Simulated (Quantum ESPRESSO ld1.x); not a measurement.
Results of a calculation; reference values are marked as such.
Question: Th, configuration [Rn] 6d2 7s2. Level of theory: non-relativistic Kohn-Sham, LDA (Slater exchange, VWN5 correlation), spin-unpolarised, spherical densities, point nucleus; relativity is left out, which matters for an element this heavy (ld1.x of Quantum ESPRESSO 7.5). Some entries of the table are withheld. Estimate them.

orbital  occ.  eigenvalue (eV)  r(max) (bohr)
1s          2         -95904.9          0.011
2s          2         -16554.1          0.061
2p          6         -16006.2          0.047
3s          2         -4138.30          0.163
3p          6         -3870.98          0.153
3d         10         -3370.03          0.120
4s          2         -1028.97          0.358
4p          6         -906.826          0.355
4d         10         -679.065            (1)
4f         14         -364.562          0.293
5s          2         -225.502            (2)
5p          6         -179.127            (3)
5d         10         -98.6611          0.835
6s          2         -36.2937           1.58
6p          6         -23.0459           1.73
6d          2          -4.7048           2.31
7s          2              (4)           3.98

Answer: 
(1) 4d r(max) (bohr): 0.344
(2) 5s r(max) (bohr): 0.741
(3) 5p r(max) (bohr): 0.765
(4) 7s eigenvalue (eV): -3.6973

Time and hardware: the run behind this needed 0.71 s of wall time on one thread (processor not recorded).
